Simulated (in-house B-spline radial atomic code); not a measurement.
Inner levels of livermorium as electrons are removed. A shift is the extra binding of the orbital against the neutral atom ([Rn] 5f14 6d10 7s2 7p1/2(2) 7p3/2(2)). The density at the nucleus is averaged over the nuclear charge. Computed with an all-electron radial atomic-structure program (B-spline basis): Dirac-Hartree-Fock, jj configuration that fills j = l - 1/2 first, finite nuclei.

For ions that NIST doesn't list, the configuration is carried over from the isoelectronic series.

A number in brackets counts the electrons of a j subshell.

```tsv
ion	configuration	shift of 4s1/2 (eV)	shift of 4p3/2 (eV)	shift of 4p1/2 (eV)	radius of 4s1/2 (bohr)	radius of 4p3/2 (bohr)	radius of 4p1/2 (bohr)	Σ<r²> (bohr²)	change of density at nucleus (bohr⁻³)
Lv69+	[Kr] 4d10 4f5/2(1)	3631.98	3501.63	3647.72	0.20536	0.23621	0.19971	1.3375	-136322
Lv70+	[Kr] 4d10	3742.13	3604.57	3756.94	0.20479	0.23528	0.19912	1.2795	-130470
Lv71+	[Kr] 4d3/2(4) 4d5/2(5)	3844.34	3698.05	3862.5	0.20432	0.23455	0.19862	1.2104	-123118
Lv72+	[Kr] 4d3/2(4) 4d5/2(4)	3947.13	3792.07	3968.7	0.20384	0.23382	0.19811	1.1424	-115664
Lv73+	[Kr] 4d3/2(4) 4d5/2(3)	4050.5	3886.64	4075.51	0.20336	0.2331	0.19761	1.0754	-108107
Lv74+	[Kr] 4d3/2(4) 4d5/2(2)	4154.45	3981.76	4182.95	0.20288	0.23238	0.19711	1.0094	-100450
Lv75+	[Kr] 4d3/2(4) 4d5/2(1)	4258.98	4077.43	4291.01	0.20241	0.23166	0.19661	0.9445	-92689.7
Lv76+	[Kr] 4d3/2(4)	4364.09	4173.64	4399.69	0.20193	0.23095	0.1961	0.88058	-84828.1
Lv77+	[Kr] 4d3/2(3)	4471.92	4276.22	4502.42	0.20143	0.23016	0.19555	0.82146	-75763.1
Lv78+	[Kr] 4d3/2(2)	4580.35	4379.38	4605.73	0.20093	0.22937	0.19499	0.76326	-66582.9
Lv79+	[Kr] 4d3/2(1)	4689.37	4483.13	4709.62	0.20042	0.22859	0.19444	0.70596	-57285.1
```

Timing: 12 timed runs behind this took 0.32 to 1.8 s of wall time each (median 0.5 s), on one thread (processor not recorded).
